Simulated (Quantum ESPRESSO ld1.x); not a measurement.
The run below uses ld1.x (Quantum ESPRESSO 7.5).

```
 &input
    zed=92.0,
    iswitch=1,
    rel=2,
    dft='PZ',
    config='[Rn] 5f2.5 6d0.5',
    rel_dist='average',
    lsmall=.true.,
    prefix='ld1',
    max_out_wfc=37,
    file_charge='ld1.rho',
 /
```

Command: `OMP_NUM_THREADS=1 ld1.x < ld1.in > ld1.out`

It prints (banner and zero overlaps left out):

```
     Program LD1 v.7.5 starts

     --------------------------- All-electron run ----------------------------

     dirac relativistic calculation

     atomic number is 92.00
     dft =PZ   lsd =0 sic =0 latt =0  beta=0.20 tr2=1.0E-14
     Exchange-correlation= PZ
                           (   1   1   0   0   0   0   0)
     mesh =2141 r(mesh) =  99.30654 a.u. xmin = -8.00 dx = 0.00800
     1 Ry =  13.60569312 eV, c = 137.03599908

     n l j   nl                  e(Ry)          e(Ha)          e(eV)
     Spin orbit split results
     1 0 0.5 1S 1( 2.00)     -8509.2961     -4254.6481   -115774.8715
     2 0 0.5 2S 1( 2.00)     -1590.7532      -795.3766    -21643.2996
     2 1 0.5 2P 1( 2.00)     -1533.9990      -766.9995    -20871.1200
     2 1 1.5 2P 1( 4.00)     -1252.8038      -626.4019    -17045.2647
     3 0 0.5 3S 1( 2.00)      -402.8912      -201.4456     -5481.6144
     3 1 0.5 3P 1( 2.00)      -377.1181      -188.5591     -5130.9533
     3 1 1.5 3P 1( 4.00)      -312.3349      -156.1674     -4249.5323
     4 0 0.5 4S 1( 2.00)      -103.9630       -51.9815     -1414.4887
     4 1 0.5 4P 1( 2.00)       -92.3694       -46.1847     -1256.7501
     4 1 1.5 4P 1( 4.00)       -75.4600       -37.7300     -1026.6862
     3 2 1.5 3D 1( 4.00)      -271.5231      -135.7615     -3694.2594
     3 2 2.5 3D 1( 6.00)      -258.3777      -129.1889     -3515.4078
     5 0 0.5 5S 1( 2.00)       -24.5570       -12.2785      -334.1144
     5 1 0.5 5P 1( 2.00)       -20.0508       -10.0254      -272.8056
     5 1 1.5 5P 1( 4.00)       -16.0226        -8.0113      -217.9982
     4 2 1.5 4D 1( 4.00)       -56.9952       -28.4976      -775.4596
     4 2 2.5 4D 1( 6.00)       -53.8867       -26.9434      -733.1661
     6 0 0.5 6S 1( 2.00)        -5.2942        -2.6471       -72.0309
     5 2 1.5 5D 1( 4.00)        -9.4361        -4.7180      -128.3842
     5 2 2.5 5D 1( 6.00)        -8.8384        -4.4192      -120.2531
     4 3 2.5 4F 1( 6.00)       -29.5996       -14.7998      -402.7233
     4 3 3.5 4F 1( 8.00)       -28.7897       -14.3948      -391.7035
     6 1 0.5 6P 1( 2.00)        -3.9677        -1.9838       -53.9827
     6 1 1.5 6P 1( 4.00)        -3.2713        -1.6357       -44.5084
     5 3 2.5 5F 1( 1.07)        -2.0585        -1.0293       -28.0080
     5 3 3.5 5F 1( 1.43)        -1.9913        -0.9956       -27.0925
     6 2 1.5 6D 1( 0.20)        -1.7390        -0.8695       -23.6603
     6 2 2.5 6D 1( 0.30)        -1.6751        -0.8376       -22.7914
     Averaged results
     1 0     1S 1( 2.00)     -8509.2961     -4254.6481   -115774.8715
     2 0     2S 1( 2.00)     -1590.7532      -795.3766    -21643.2996
     2 1     2P 1( 6.00)     -1346.5356      -673.2678    -18320.5498
     3 0     3S 1( 2.00)      -402.8912      -201.4456     -5481.6144
     3 1     3P 1( 6.00)      -333.9293      -166.9646     -4543.3393
     4 0     4S 1( 2.00)      -103.9630       -51.9815     -1414.4887
     4 1     4P 1( 6.00)       -81.0965       -40.5483     -1103.3741
     3 2     3D 1(10.00)      -263.6358      -131.8179     -3586.9484
     5 0     5S 1( 2.00)       -24.5570       -12.2785      -334.1144
     5 1     5P 1( 6.00)       -17.3653        -8.6827      -236.2673
     4 2     4D 1(10.00)       -55.1301       -27.5651      -750.0835
     6 0     6S 1( 2.00)        -5.2942        -2.6471       -72.0309
     5 2     5D 1(10.00)        -9.0775        -4.5387      -123.5056
     4 3     4F 1(14.00)       -29.1368       -14.5684      -396.4263
     6 1     6P 1( 6.00)        -3.5034        -1.7517       -47.6665
     5 3     5F 1( 2.50)        -2.0201        -1.0101       -27.4849
     6 2     6D 1( 0.50)        -1.7007        -0.8503       -23.1390

     final scf error:  6.7E-15 reached in  27 iterations

     Etot =  -56134.655888 Ry,  -28067.327944 Ha, -763750.901578 eV

     Ekin =   68873.445831 Ry,   34436.722915 Ha,  937070.968293 eV
     Encl = -144859.373949 Ry,  -72429.686974 Ha,-1970912.187933 eV
     Eh   =   20778.677462 Ry,   10389.338731 Ha,  282708.309055 eV
     Exc  =    -927.405233 Ry,    -463.702616 Ha,  -12617.990994 eV
```

Run on one thread of a shared host, so times are rough (Intel(R) Xeon(R) Processor @ 2.60GHz): 0.76 s of CPU time, 1.2 s wall, 27 iterations on 2141 mesh points.
